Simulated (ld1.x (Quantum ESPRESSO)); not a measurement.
**Reading a pseudo-wave (radium (Ra))**

Columns: radius, all-electron u(r) and pseudo u(r) of the 6s shell (level -34.50 eV) of radium in the configuration [Xe] 4f14 5d10 6s2 6p6 6d1 7s1 7p0; PBE, scalar-relativistic, TM scheme, ld1.x (Quantum ESPRESSO) 7.5.

| r (bohr) | all-electron | pseudo |
| --- | --- | --- |
| 0.210 | -0.2021 | -0.0991 |
| 0.420 | 0.1411 | -0.2066 |
| 0.630 | 0.4916 | -0.3306 |
| 0.840 | 0.0474 | -0.4759 |
| 1.050 | -0.4880 | -0.6357 |
| 1.260 | -0.8137 | -0.7830 |
| 1.470 | -0.9264 | -0.8741 |
| 1.680 | -0.8988 | -0.8756 |
| 1.890 | -0.7988 | -0.7947 |
| 2.100 | -0.6720 | -0.6718 |
| 2.310 | -0.5448 | -0.5448 |
| 2.520 | -0.4304 | -0.4304 |
| 2.730 | -0.3337 | -0.3337 |
| 2.940 | -0.2552 | -0.2552 |
| 3.150 | -0.1931 | -0.1931 |
| 3.360 | -0.1449 | -0.1449 |
| 3.570 | -0.1081 | -0.1081 |
| 3.780 | -0.0803 | -0.0803 |
| 3.990 | -0.0593 | -0.0593 |
| 4.200 | -0.0437 | -0.0437 |
| 4.410 | -0.0322 | -0.0322 |
| 4.620 | -0.0236 | -0.0236 |
| 4.830 | -0.0173 | -0.0173 |
| 5.040 | -0.0126 | -0.0126 |
| 5.250 | -0.0092 | -0.0092 |
| 5.460 | -0.0067 | -0.0067 |

How many radial nodes do the two functions have?

The all-electron 6s function has n − l − 1 = 5 (the table is too coarse to show those close to the nucleus); the pseudo-wave has 0, since the states of the same l below it are removed with the core.

At about which radius was the pseudo-wave matched?

2.25 bohr, where the columns begin to agree (steps of 0.21 bohr).

Is the pseudo-wave norm-conserving?

Yes: the TM scheme keeps the norm inside the radius equal to the all-electron one, which fixes the energy derivative of the logarithmic derivative at the level.

The run behind this took 1.8 s of wall time on one thread (processor not recorded).
